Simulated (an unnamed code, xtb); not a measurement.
One start, two levels: [NbF4]+ (intended: SMILES [F][Nb+]([F])([F])[F]), all coordinates scaled by 0.88.

```xyz
5

Nb    -0.0009     0.0001     0.0003
F     -1.0292     0.2913    -1.1216
F      1.1793     0.9987    -0.1109
F      0.5335    -1.4481    -0.1506
F     -0.6826     0.1579     1.3827
```
Charge +1, spin multiplicity 1.

With GFN2-xTB as run in xtb 6.7.1 the first stationary point (minimum) lies 67.6 kcal/mol below the start; the intended bonds are there; point group Td.

Question: What does PBE0/def2-TZVP with def2 ECPs, restricted (unnamed code) give from the same start?

Answer: The same connectivity: the first stationary point (minimum) lies 175.8 kcal/mol below the start; the intended bonds are there; point group Td.
Distances (Å): Nb1–F2 1.784, Nb1–F3 1.784, Nb1–F4 1.784, Nb1–F5 1.784; angles (°): F2–Nb1–F3 109.5, F2–Nb1–F4 109.5, F2–Nb1–F5 109.5, F3–Nb1–F4 109.5, F3–Nb1–F5 109.5, F4–Nb1–F5 109.5.  Bonds are judged by distance (1.2 times the sum of covalent radii, 1.32 for bridging hydrogen, 1.5 where pieces are held stiffly; atoms across a flat four-ring of two O, N, S or halogen bridges, and doubly bridged s-block atoms, are not joined).
